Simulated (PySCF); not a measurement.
F3Ti (SMILES [F][Ti+]([F])[F]), charge +1, singlet, at a GFN2-xTB geometry (such geometries of metal compounds can be far from the true shape) (the multiplicity is a formal guess). Base run: HF/STO-3G (PySCF).

Geometry (Å):
```xyz
4

Ti    -0.0848     0.1320     0.3033
F     -1.2314    -0.9734    -0.2337
F      0.0488     1.3229    -0.8753
F      1.3898    -0.6722     0.3676
```
Charge +1, spin multiplicity 1.
All else is at PySCF's defaults.
Base energy -1134.00905 Eh.

The base run was repeated with changes; each row names its change, and settings that it needs were set with it.

```csv
change,ΔE vs base (kcal/mol),<S^2>,SCF cycles,outcome
base,0.000,0.000,9,converged
charge = 2; multiplicity = 4,-,-,50,not converged
charge = 1; multiplicity = 5,-,-,50,not converged
charge = 3; multiplicity = 1,1132.3,0.000,10,converged
charge = 1; multiplicity = 5; reference = restricted open-shell,-,-,50,not converged
charge = 0; multiplicity = 2,-113.0,0.753,10,converged
reference = unrestricted,0.000,0.000,10,converged
charge = 1; multiplicity = 3,133.4,2.142,11,converged
charge = 0; multiplicity = 2; reference = restricted open-shell,-112.6,0.750,9,converged
charge = 2; multiplicity = 2,411.7,0.995,10,converged
```

Open shells are given as the SCF converged; they aren't shown to be the lowest states, and a large step between rows can be another state.

All states are at the same geometry, so the differences are vertical. Another spin state of an ion may lie lower. Anions depend strongly on diffuse functions, and one that lies above the neutral species isn't bound at this level. A row whose <S^2> is well above S(S+1) is a mixture of spin states.
